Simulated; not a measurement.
Reaction (ligand exchange at the In–C bond): `B[SiH2][CH2][InH2]` + NH₃ → `[NH2][InH2]` + `B[SiH2]C`

Computed with an electronic-structure code on PBE0-D4/def2-TZVP structures; ΔE is electronic, products minus reactants. CBS: MP2 limit from def2 TZ/QZ plus the TZ coupled-cluster correction, frozen cores. This one scheme is used for every species. DFT in def2-TZVPP. B3LYP here is the variant with VWN-RPA as its local correlation; programs differ in this. Elements past krypton have def2 core potentials. For In outer-core shells are correlated without core-valence functions, which leaves a few kJ/mol of doubt a bond. One conformer a species, not always the lowest.

```tsv
level	ΔE (eV)
B3LYP-D4	-0.34
MP2/CBS(def2)	-0.22
```

(1) What does CCSD(T)/CBS give? (An estimate is asked.)

Largest T1 diagnostic among the species: 0.016.

Answers

(1) Computed: -0.24 eV. The listed levels differ from it by -0.10, 0.02 eV.

The D4 term adds +0.10 eV with B3LYP and +0.05 eV with PBE0; it sums over pairs of atoms, weighted by their polarisabilities, and B3LYP, whose exchange is more repulsive, gets the larger term. In def2-TZVPP, CCSD(T) changes the Hartree–Fock value by +0.20 eV (the triples alone add +0.03 eV) and MP2 changes it by +0.22 eV.

CCSD(T)/CBS has its own doubt, a few kJ/mol and more with outer-core shells, so smaller differences from it don't rank the levels.

Wall times of runs on species here (4 to 12 atoms): PBE0-D4/def2-TZVPP single point (4 runs), 0.46 to 3.1 s each on 2 to 4 threads; PBE0-D4/def2-TZVP vibrational analysis (3 runs), 7.5 to 82 s each on 2 threads. They ran on various AMD EPYC and Arm Neoverse processors (where recorded). Some hosts were shared, and the program was a development build.
